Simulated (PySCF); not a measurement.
## Computed properties of Se(Cl)(Et) (C₂H₅ClSe), SMILES C([Se]Cl)C

Se(Cl)(Et) (C2H5ClSe), SMILES CC[Se]Cl. Geometry: ωB97X-D3(BJ)/def2-SVP. One conformer was computed; it need not be the lowest. All values are computed for the isolated molecule unless a solvent is named; none is compared with measurement here.

**Structure.** All 21 harmonic modes at ωB97X-D3(BJ)/def2-SVP (PySCF) are real, so it is a minimum. With heavy atoms numbered as in [Se:1]([Cl:2])[CH2:3][CH3:4], the shortest bond between them is C3–C4 at 1.521 Å and the longest Se1–Cl2 at 2.184 Å.

**Vibrations.** The strongest infrared lines (harmonic, unscaled, degenerate partners summed) lie at 1287 cm⁻¹ (21 km/mol, H 74 %, C 26 %), 3070 cm⁻¹ (19 km/mol, H 97 %), 425 cm⁻¹ (19 km/mol, Cl 69 %, Se 31 %). The softest mode is at 100 cm⁻¹ and the zero-point energy is 42.5 kcal/mol.

**Electronic structure.** ωB97X/def2-TZVP (PySCF) places the frontier levels at -8.85 and 0.24 eV, a gap of 9.09 eV, and gives a dipole moment of 2.45 D and a mean polarisability of 61.9 bohr³. PBE/def2-TZVP (PySCF) at the same geometry gives -5.33 and -2.88 eV, so its gap is 6.64 eV narrower. An orbital gap is neither the optical nor the fundamental gap.

**Excitations.** TDA-M06-2X/def2-SVPD (PySCF) has S1 at 2.83 eV (438 nm, f = 0.000, dark); the most intense of the 10 singlets computed lies at 7.75 eV (f = 0.06). T1 (TDA) is at 2.15 eV, 0.68 eV under S1. TDA-PBE/def2-SVPD (PySCF) puts S1 at 2.71 eV.

**NMR.** GIAO shifts at KT2/pcSseg-1 (PySCF) (non-relativistic, atoms alike by connectivity averaged): ¹³C from 19.8 to 45.3 ppm against TMS; ¹H from 1.9 to 3.3 ppm against TMS. Without spin–orbit terms, shifts of atoms bonded to Cl or Br come out too high.
